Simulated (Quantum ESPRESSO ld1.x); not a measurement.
The numbers below are computed, except where a source is named.
All-electron atom: a nucleus of charge 64.5 with 64 electrons in [Xe] 4f7 5d1 6s2. Level of theory: scalar-relativistic Kohn-Sham, PBEsol, spin-unpolarised, spherical densities, point nucleus (ld1.x of Quantum ESPRESSO 7.5).

Unscreened Slater integrals over Kohn-Sham orbitals (cm^-1).

\begin{tabular}{lr}
integral & value \\ \hline
F0(5d,5d) & 80718 \\
F2(5d,5d) & 40581 \\
F4(5d,5d) & 26314 \\
F0(5d,6s) & 62273 \\
G2(5d,6s) & 19369 \\
F0(5d,4f) & 105830 \\
F2(5d,4f) & 24821 \\
F4(5d,4f) & 11917 \\
G1(5d,4f) & 11666 \\
G3(5d,4f) & 9276.2 \\
G5(5d,4f) & 7022.8 \\
F0(5d,5p) & 96981 \\
F2(5d,5p) & 44277 \\
G1(5d,5p) & 50515 \\
G3(5d,5p) & 30913 \\
F0(6s,6s) & 54448 \\
F0(6s,4f) & 70960 \\
G3(6s,4f) & 2408.0 \\
F0(6s,5p) & 67690 \\
G1(6s,5p) & 5060.9 \\
F0(4f,4f) & 247780 \\
F2(4f,4f) & 116920 \\
F4(4f,4f) & 73189 \\
F6(4f,4f) & 52606 \\
F0(4f,5p) & 156120 \\
F2(4f,5p) & 53785 \\
G2(4f,5p) & 27819 \\
G4(4f,5p) & 21521 \\
F0(5p,5p) & 129930 \\
F2(5p,5p) & 69898 \\
\end{tabular}

Derived for the open shells (J is the average intra-shell exchange parameter used in DFT+U). 4f: F4/F2 = 0.626, F6/F2 = 0.450, J = (286 F2 + 195 F4 + 250 F6)/6435 = 9458 cm^-1. 5d: Racah B = F2/49 - 5 F4/441 = 529.8 cm^-1, C = 35 F4/441 = 2088 cm^-1, C/B = 3.94, F4/F2 = 0.648, J = (F2 + F4)/14 = 4778 cm^-1.

Timing: the calculation behind this took 0.79 s (wall time) on one thread of Intel Xeon at 2.6 GHz. The host was shared with other jobs.
